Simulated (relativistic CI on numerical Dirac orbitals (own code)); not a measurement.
Level scheme of Fl LXXIII

Method of calculation: Dirac-Coulomb-Breit CI, separate exchange-only KLI orbitals for each configuration, model QED, unscaled Slater integrals (own radial code, finite nucleus).

Configurations in the expansion (outside the closed core [Ar] 3d10): 4s2 4p6 4d6, 4s2 4p6 4d5 4f, 4s2 4p5 4d7, 4s2 4p4 4d8, 4s 4p6 4d7, 4s 4p6 4d6 4f, 4s2 4p6 4d5 5s, 4p6 4d8, 4s2 4p6 4d5 5p, 4s2 4p6 4d4 5s2, 4s2 4p6 4d5 5d, 4s2 4p4 4d7 5s, 4s2 4p6 4d5 6s, 4s 4p6 4d6 5s, 4s 4p6 4d5 5s2, 4p6 4d7 5s. Levels of other configurations are missing.

The lowest level is 4s2 4p6 4d6 3F_4, with 43 % of that term; Hund's rules for 4s2 4p6 4d6 give 5D with J = 4, of which the calculation keeps J, while another term leads.

| No. | Configuration | Term | J | E (eV) | % | Next component (%) | Landé g |
| --- | --- | --- | --- | --- | --- | --- | --- |
| 1 | 4s2 4p6 4d6 | 3F | 4 | 0.000 | 43 | 22 5D | 1.201 |
| 2 | 4s2 4p6 4d6 | 3P | 2 | 5.729 | 35 | 23 3D | 1.211 |
| 3 | 4s2 4p6 4d6 | 3P | 0 | 20.490 | 60 | 32 1S |  |
| 4 | 4s2 4p6 4d6 | 5D | 3 | 164.340 | 51 | 31 3F | 1.289 |
| 5 | 4s2 4p6 4d6 | 5D | 4 | 164.624 | 47 | 23 3H | 1.184 |
| 6 | 4s2 4p6 4d6 | 5D | 1 | 167.762 | 38 | 32 3P | 1.191 |
| 7 | 4s2 4p6 4d6 | 3G | 5 | 170.963 | 63 | 37 3H | 1.125 |
| 8 | 4s2 4p6 4d6 | 3H | 6 | 171.382 | 62 | 38 1I | 1.090 |
| 9 | 4s2 4p6 4d6 | 3F | 2 | 175.699 | 46 | 29 3P | 1.013 |
| 10 | 4s2 4p6 4d6 | 3D | 3 | 177.203 | 36 | 23 3G | 1.073 |
| 11 | 4s2 4p6 4d6 | 3P | 0 | 182.702 | 50 | 44 1S |  |
| 12 | 4s2 4p6 4d6 | 3P | 1 | 187.612 | 76 | 19 3D | 1.295 |
| 13 | 4s2 4p6 4d6 | 1G | 4 | 187.913 | 51 | 25 3F | 1.049 |
| 14 | 4s2 4p6 4d6 | 3F | 3 | 188.555 | 59 | 37 1F | 1.051 |
| 15 | 4s2 4p6 4d6 | 1D | 2 | 188.986 | 33 | 25 3P | 1.112 |
| 16 | 4s2 4p6 4d6 | 5D | 2 | 332.266 | 66 | 19 3P | 1.403 |
| 17 | 4s2 4p6 4d6 | 5D | 0 | 333.723 | 68 | 29 1S |  |
| 18 | 4s2 4p6 4d6 | 3H | 4 | 336.661 | 42 | 32 3F | 1.106 |
| 19 | 4s2 4p6 4d6 | 5D | 3 | 338.300 | 39 | 19 3G | 1.198 |
| 20 | 4s2 4p6 4d6 | 3H | 5 | 340.373 | 63 | 37 3G | 1.081 |
| 21 | 4s2 4p6 4d6 | 1I | 6 | 343.105 | 62 | 38 3H | 1.050 |
| 22 | 4s2 4p6 4d6 | 3D | 1 | 345.226 | 51 | 37 3P | 0.975 |
| 23 | 4s2 4p6 4d6 | 3F | 3 | 345.261 | 44 | 33 3G | 0.995 |
| 24 | 4s2 4p6 4d6 | 1G | 4 | 347.744 | 46 | 42 3G | 1.033 |
| 25 | 4s2 4p6 4d6 | 3F | 2 | 348.554 | 35 | 31 3P | 1.049 |
| 26 | 4s2 4p6 4d6 | 3F | 2 | 357.126 | 62 | 23 3P | 0.907 |
| 27 | 4s2 4p6 4d6 | 3F | 4 | 361.400 | 62 | 34 1G | 1.152 |
| 28 | 4s2 4p6 4d6 | 1D | 2 | 372.637 | 69 | 14 3P | 1.042 |
| 29 | 4s2 4p6 4d5 4f | 3H° | 4 | 376.649 | 22 | 21 3G° | 1.018 |
| 30 | 4s2 4p6 4d5 4f | 3G° | 3 | 379.419 | 21 | 20 3F° | 1.034 |
| 31 | 4s2 4p6 4d5 4f | 3F° | 2 | 382.315 | 25 | 19 3D° | 1.007 |
| 32 | 4s2 4p6 4d6 | 1S | 0 | 385.909 | 75 | 24 3P |  |
| 33 | 4s2 4p6 4d5 4f | 3H° | 5 | 386.486 | 20 | 19 3I° | 1.036 |
| 34 | 4s2 4p6 4d5 4f | 3D° | 1 | 388.994 | 26 | 22 5D° | 1.054 |
| 35 | 4s2 4p6 4d5 4f | 3P° | 0 | 390.591 | 48 | 37 5D° |  |
| 36 | 4s2 4p6 4d5 4f | 3F° | 4 | 437.928 | 27 | 18 3G° | 1.165 |
| 37 | 4s2 4p6 4d5 4f | 3H° | 6 | 439.567 | 31 | 25 5G° | 1.169 |
| 38 | 4s2 4p6 4d5 4f | 3D° | 2 | 445.959 | 23 | 16 3P° | 1.171 |
| 39 | 4s2 4p6 4d5 4f | 3G° | 5 | 452.043 | 25 | 15 3H° | 1.146 |
| 40 | 4s2 4p6 4d5 4f | 3F° | 3 | 454.117 | 20 | 19 3D° | 1.144 |
| 41 | 4s2 4p6 4d5 4f | 3D° | 1 | 467.348 | 30 | 23 3P° | 1.037 |
| 42 | 4s2 4p5 4d7 | 5G° | 6 | 496.085 | 54 | 39 3H° | 1.233 |
| 43 | 4s2 4p5 4d7 | 3P° | 0 | 502.321 | 59 | 33 1S° |  |
| 44 | 4s2 4p5 4d7 | 3G° | 5 | 503.229 | 41 | 29 5F° | 1.203 |
| 45 | 4s2 4p5 4d7 | 3D° | 3 | 504.479 | 45 | 17 3F° | 1.209 |
| 46 | 4s2 4p6 4d6 | 3P | 1 | 505.288 | 55 | 45 5D | 1.488 |
| 47 | 4s2 4p6 4d6 | 1G | 4 | 514.781 | 32 | 25 3F | 1.031 |
| 48 | 4s2 4p5 4d7 | 3F° | 4 | 514.978 | 44 | 19 5D° | 1.237 |
| 49 | 4s2 4p5 4d7 | 3P° | 2 | 515.296 | 30 | 20 1D° | 1.248 |
| 50 | 4s2 4p6 4d6 | 1D | 2 | 518.481 | 25 | 24 3P | 1.155 |
| 51 | 4s2 4p5 4d7 | 3F° | 4 | 519.095 | 39 | 16 5D° | 1.197 |
| 52 | 4s2 4p5 4d7 | 3P° | 2 | 519.637 | 29 | 24 1D° | 1.200 |
| 53 | 4s2 4p6 4d6 | 3F | 3 | 520.366 | 35 | 22 1F | 1.064 |
| 54 | 4s2 4p5 4d7 | 3D° | 3 | 521.477 | 26 | 12 4s2 4p6 4d5 4f 3D° | 1.233 |
| 55 | 4s2 4p5 4d7 | 3P° | 1 | 526.856 | 19 | 14 1P° | 1.273 |
| 56 | 4s2 4p5 4d7 | 3D° | 3 | 528.253 | 45 | 12 1F° | 1.211 |
| 57 | 4s2 4p6 4d5 4f | 3H° | 4 | 537.385 | 21 | 20 5F° | 1.040 |
| 58 | 4s2 4p5 4d7 | 1P° | 1 | 537.837 | 22 | 20 3D° | 1.049 |
| 59 | 4s2 4p6 4d5 4f | 3G° | 3 | 538.665 | 22 | 19 5F° | 1.038 |
| 60 | 4s2 4p6 4d5 4f | 3F° | 2 | 540.277 | 22 | 21 7F° | 1.015 |
| 61 | 4s2 4p6 4d5 4f | 3H° | 5 | 542.095 | 24 | 20 5I° | 1.002 |
| 62 | 4s2 4p6 4d5 4f | 3I° | 6 | 542.128 | 30 | 29 3K° | 0.990 |
| 63 | 4s2 4p6 4d5 4f | 3D° | 1 | 542.551 | 23 | 19 7F° | 0.946 |
| 64 | 4s2 4p6 4d5 4f | 5D° | 0 | 542.628 | 33 | 28 3P° |  |
| 65 | 4s2 4p6 4d5 4f | 3I° | 5 | 543.966 | 19 | 19 3G° | 1.065 |
| 66 | 4s2 4p6 4d5 4f | 5H° | 3 | 544.695 | 22 | 20 5G° | 0.930 |
| 67 | 4s2 4p6 4d5 4f | 3G° | 4 | 545.432 | 21 | 19 5H° | 1.061 |
| 68 | 4s2 4p6 4d5 4f | 5G° | 2 | 545.865 | 43 | 18 3F° | 0.762 |
| 69 | 4s2 4p6 4d5 4f | 3K° | 7 | 545.952 | 31 | 22 3L° | 1.017 |
| 70 | 4s2 4p6 4d5 4f | 3F° | 3 | 547.926 | 24 | 16 3G° | 1.051 |

Energies count from the lowest computed level; ° marks odd parity.

The mean weight of the leading LS term, summed over parents, in these 70 levels is 40 %, and that of the leading jj configuration (from the same eigenvectors) 96 %, so jj coupling describes them better and the LS labels are nominal.

At this charge energies of transitions that change n are usually good to better than 1 %, and those within a shell (Δn = 0) to a few per cent.

LS names give the leading component of a level, which can be under half, so a name can repeat, a term be missing and a line seem to break the LS rules.

The calculation behind this needed 3 s of wall time on one thread (processor not recorded).
